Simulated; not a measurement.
Born–Oppenheimer molecular dynamics of C2H3OSi (7 atoms, charge -1, multiplicity 1). It starts at the highest image of a converged band. Of that band: Neighbouring images differ by up to 1.5 eV, so the band resolves the path poorly. A vibrational analysis at the climbing image gives one clearly imaginary mode, 1641i cm⁻¹: a first-order saddle point.

All numbers below come from RKS PBE/def2-SVP.

```yaml
ensemble: NVE (velocity Verlet)
time_step: 0.5 fs
steps_asked: 200
starting_velocities_drawn_for: 100 K
seed: 11343
```

Frames 5 fs apart, positions in Å.

Velocities at 25.0 fs (Å/ps):

```
O -0.76 1.75 0.66
C 4.21 2.55 8.04
C -1.98 2.03 -2.33
Si 0.93 -2.18 -0.78
H -34.33 -28.32 -63.30
H -5.17 1.36 0.81
H -1.00 5.28 5.77
```

```xyz
7
Properties=species:S:1:pos:R:3 time_fs=25.0 energy_less_start_eV=-0.329 T=609
O -1.500 0.430 -1.243
C -0.907 0.653 -0.003
C 0.360 0.149 0.333
Si 1.026 -1.415 -0.390
H -2.162 0.990 -0.761
H 0.785 0.599 1.242
H 2.284 -1.434 0.554
7
Properties=species:S:1:pos:R:3 time_fs=30.0 energy_less_start_eV=-0.630 T=1073
O -1.498 0.439 -1.236
C -0.891 0.674 0.046
C 0.352 0.152 0.312
Si 1.031 -1.425 -0.393
H -2.425 0.843 -1.157
H 0.774 0.606 1.249
H 2.284 -1.430 0.584
7
Properties=species:S:1:pos:R:3 time_fs=35.0 energy_less_start_eV=-0.402 T=721
O -1.492 0.450 -1.220
C -0.921 0.712 0.089
C 0.356 0.145 0.281
Si 1.038 -1.434 -0.394
H -2.410 0.594 -1.479
H 0.789 0.581 1.198
H 2.277 -1.464 0.597
7
Properties=species:S:1:pos:R:3 time_fs=40.0 energy_less_start_eV=-0.340 T=625
O -1.454 0.453 -1.202
C -0.990 0.752 0.113
C 0.353 0.140 0.242
Si 1.044 -1.442 -0.395
H -2.407 0.434 -1.509
H 0.856 0.557 1.155
H 2.265 -1.512 0.595
7
Properties=species:S:1:pos:R:3 time_fs=45.0 energy_less_start_eV=-0.460 T=811
O -1.399 0.447 -1.190
C -1.052 0.768 0.115
C 0.326 0.154 0.211
Si 1.048 -1.450 -0.397
H -2.361 0.432 -1.230
H 0.904 0.535 1.081
H 2.272 -1.537 0.595
7
Properties=species:S:1:pos:R:3 time_fs=50.0 energy_less_start_eV=-0.170 T=364
O -1.357 0.439 -1.183
C -1.060 0.748 0.103
C 0.281 0.186 0.201
Si 1.044 -1.456 -0.401
H -2.338 0.531 -0.945
H 0.915 0.552 1.042
H 2.289 -1.502 0.591
7
Properties=species:S:1:pos:R:3 time_fs=55.0 energy_less_start_eV=-0.392 T=706
O -1.364 0.434 -1.185
C -1.003 0.705 0.100
C 0.257 0.214 0.222
Si 1.034 -1.456 -0.404
H -2.280 0.623 -1.010
H 0.869 0.611 1.061
H 2.297 -1.399 0.554
7
Properties=species:S:1:pos:R:3 time_fs=60.0 energy_less_start_eV=-0.605 T=1035
O -1.399 0.431 -1.201
C -0.948 0.666 0.098
C 0.303 0.209 0.268
Si 1.016 -1.446 -0.404
H -2.369 0.703 -1.298
H 0.802 0.681 1.135
H 2.303 -1.264 0.485
7
Properties=species:S:1:pos:R:3 time_fs=65.0 energy_less_start_eV=-0.399 T=717
O -1.442 0.430 -1.224
C -0.945 0.647 0.083
C 0.398 0.173 0.316
Si 0.995 -1.427 -0.399
H -2.300 0.740 -1.470
H 0.788 0.712 1.226
H 2.340 -1.179 0.399
7
Properties=species:S:1:pos:R:3 time_fs=70.0 energy_less_start_eV=-0.269 T=516
O -1.451 0.416 -1.247
C -0.960 0.642 0.063
C 0.458 0.139 0.347
Si 0.979 -1.403 -0.391
H -2.347 0.843 -1.386
H 0.825 0.656 1.244
H 2.410 -1.225 0.304
7
Properties=species:S:1:pos:R:3 time_fs=75.0 energy_less_start_eV=-0.408 T=730
O -1.442 0.398 -1.264
C -0.958 0.642 0.051
C 0.441 0.129 0.348
Si 0.972 -1.381 -0.384
H -2.266 0.880 -1.088
H 0.918 0.595 1.261
H 2.470 -1.402 0.208
7
Properties=species:S:1:pos:R:3 time_fs=80.0 energy_less_start_eV=-0.363 T=660
O -1.420 0.382 -1.262
C -0.922 0.641 0.051
C 0.366 0.151 0.338
Si 0.973 -1.370 -0.383
H -2.212 0.843 -0.890
H 0.939 0.531 1.196
H 2.469 -1.607 0.143
```

Of the whole run (100 fs, mean temperature of the second half 716 K): The conserved energy stayed within 0.22 meV per atom of its start (net change 0.035 meV per atom), so the integration is sound. The system heated up, since it started high on the potential surface and ran downhill. A run of 0.1 ps of so small a system gives no equilibrium averages. The orbitals stay closed-shell, which can raise the energy where a bond breaks towards radicals; this wasn't checked here. Limits of this set-up: an anion without diffuse functions, the dipole of an ion depends on the origin.

Time of the run: 4.8 min on 1 thread of Arm Neoverse V2, on a shared host, peak memory 0.14 GiB.
